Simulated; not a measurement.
Start from `N#CCC(F)(F)F` and change one atom or group to get `FC(F)(F)C[O][GaH2]`.

PBE0-D4/def2-TZVP geometries, multiplicity 1. Each molecule was computed in one conformer, which needn't be the lowest.

Scalar relativity is left out up to krypton.

| property | `N#CCC(F)(F)F` |
| --- | --- |
| size of the dipole moment (PBE/def2-TZVPP) / D | 3.24 |
| HOMO–LUMO gap (PBE/def2-TZVPP) / eV | 7.63 |
| HOMO energy (PBE/def2-TZVPP) / eV | -8.67 |
| size of the dipole moment (ωB97M-V/def2-TZVPP) / D | 3.29 |
| HOMO–LUMO gap (ωB97M-V/def2-TZVPP) / eV | 14.40 |
| zero-point energy (PBE0-D4/def2-TZVP) / kJ/mol | 135.8 |

**Question.** What does the change do to each property? (Estimate.)

**Answer.** The program gave:
| property | `FC(F)(F)C[O][GaH2]` | shift |
| --- | --- | --- |
| size of the dipole moment (PBE/def2-TZVPP) / D | 2.01 | -1.23 |
| HOMO–LUMO gap (PBE/def2-TZVPP) / eV | 4.75 | -2.88 |
| HOMO energy (PBE/def2-TZVPP) / eV | -7.01 | 1.66 |
| size of the dipole moment (ωB97M-V/def2-TZVPP) / D | 2.27 | -1.02 |
| HOMO–LUMO gap (ωB97M-V/def2-TZVPP) / eV | 11.14 | -3.26 |
| zero-point energy (PBE0-D4/def2-TZVP) / kJ/mol | 160.5 | 24.7 |

With PBE0 the HOMO rises by 1.55 eV and the LUMO falls by 1.49 eV, so the gap narrows by about 3.04 eV. PBE moves the HOMO by 1.66 eV and ωB97M-V by 1.54 eV. The zero-point energy changes by 24.7 kJ/mol with +6 modes. Dipoles are sizes alone; their direction can turn.

Positive LUMOs are unbound, so they and the gaps depend on the basis.

Wall-clock times of runs on species here (9 to 11 atoms): PBE0-D4/def2-TZVPP single point (2 runs), 4.3 to 4.5 s each on 2 to 4 threads; PBE0-D4/def2-TZVP vibrational analysis (2 runs), 67 s to 4.6 min each on 2 to 4 threads, plus one NVIDIA H100 GPU for one of the runs. They ran on AMD EPYC 7R13 or Arm Neoverse V2. The hosts and some GPUs were shared, and the program was a development build.
